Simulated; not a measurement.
Results of a calculation; reference values are marked as such.
Md, configuration [Rn] 5f12 7s2 7p1 (not the ground configuration).

Code: a radial shooting solver on a logarithmic mesh with Libxc functionals. Model: scalar-relativistic Kohn-Sham, LDA (Slater exchange, Perdew-Wang correlation), spin-polarised, spherical densities, finite nucleus; open shells are filled with parallel spins first (spin-orbit coupling, left out, can overturn this in heavy ions); Fermi nuclear charge, rms radius 5.89 fm (estimated from 0.836 A^(1/3) + 0.57 fm).

Energy parts (eV):
part                       energy
total                  -968484.56
kinetic                1189482.38
electron-nucleus      -2498350.68
Hartree                 355177.64
exchange-correlation    -14793.90

Orbitals (lengths in bohr, moments of r in powers of bohr; <r^-3> diverges for s and p1/2):
orbital,occ.,eigenvalue (eV),<r^2>,<r^-3>,<r>
1s up,1,-146113.1,0.0001990,-,0.01181
1s down,1,-146113.1,0.0001990,-,0.01181
2s up,1,-28358.91,0.002934,-,0.04953
2s down,1,-28358.88,0.002934,-,0.04953
2p up,3,-22701.06,0.002775,71400,0.04752
2p down,3,-22701.04,0.002775,71400,0.04752
3s up,1,-7371.878,0.01885,-,0.1282
3s down,1,-7371.577,0.01885,-,0.1282
3p up,3,-5834.035,0.02107,17970,0.1346
3p down,3,-5833.716,0.02107,17970,0.1346
3d up,5,-4685.461,0.01770,1816,0.1231
3d down,5,-4685.199,0.01770,1817,0.1231
4s up,1,-1979.641,0.08532,-,0.2750
4s down,1,-1979.418,0.08532,-,0.2750
4p up,3,-1479.202,0.1025,4964,0.3005
4p down,3,-1478.994,0.1025,4964,0.3005
4d up,5,-1041.885,0.1107,465.4,0.3104
4d down,5,-1041.655,0.1107,465.4,0.3103
4f up,7,-602.1623,0.1041,107.7,0.2996
4f down,7,-601.8462,0.1041,107.7,0.2995
5s up,1,-463.1577,0.3452,-,0.5557
5s down,1,-462.2532,0.3449,-,0.5554
5p up,3,-301.5023,0.4477,1302,0.6315
5p down,3,-300.4040,0.4473,1304,0.6312
5d up,5,-150.7217,0.6018,102.8,0.7280
5d down,5,-149.5007,0.6015,103.0,0.7277
5f up,7,-13.7724,1.319,12.92,1.040
5f down,5,-12.6271,1.343,12.83,1.047
6s up,1,-69.6334,1.650,-,1.215
6s down,1,-68.6237,1.659,-,1.218
6p up,3,-31.9197,2.685,199.3,1.543
6p down,3,-31.2102,2.710,196.3,1.550
7s up,1,-6.7139,12.99,-,3.389
7s down,1,-6.3161,12.94,-,3.380
7p up,1,-2.1642,30.27,12.55,5.147
7p down,0,-1.7520,32.40,12.11,5.300

The highest occupied level is 7p up at -2.164 eV. The density falls to 0.001 e/bohr^3 at r = 5.32 bohr.

Run time: the run behind this took 0.47 s of wall time on one thread (processor not recorded).
